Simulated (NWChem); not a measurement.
```json
[
 {"": "A", "SMILES": "Cl[Si](Cl)(O)I", "formula": "SiHOICl2", "geometry optimised at": "PBE-D3(BJ)/def2-SVP"},
 {"": "B", "SMILES": "[Cl][SnH]([Cl])[Cl]", "formula": "SnHCl3", "geometry optimised at": "PBE0/def2-SVP"},
 {"": "C", "SMILES": "[NH2][Cr](=[O])(=[O])[SH]", "formula": "CrNH3SO2", "geometry optimised at": "PBE0/def2-SVP"},
 {"": "D", "SMILES": "[NH2][InH][F]", "formula": "InNH3F", "geometry optimised at": "PBE0/def2-SVP"}
]
```

### Question
Rank by dipole moment, lowest first, as NWChem gives it at LDA (Slater exchange, VWN5)/def2-SVP; def2 core potentials past Kr. Flexible species stand in one conformer each, which need not be the lowest.

### Answer
A (1.51 D), B (2.03 D), D (3.20 D), C (3.81 D)
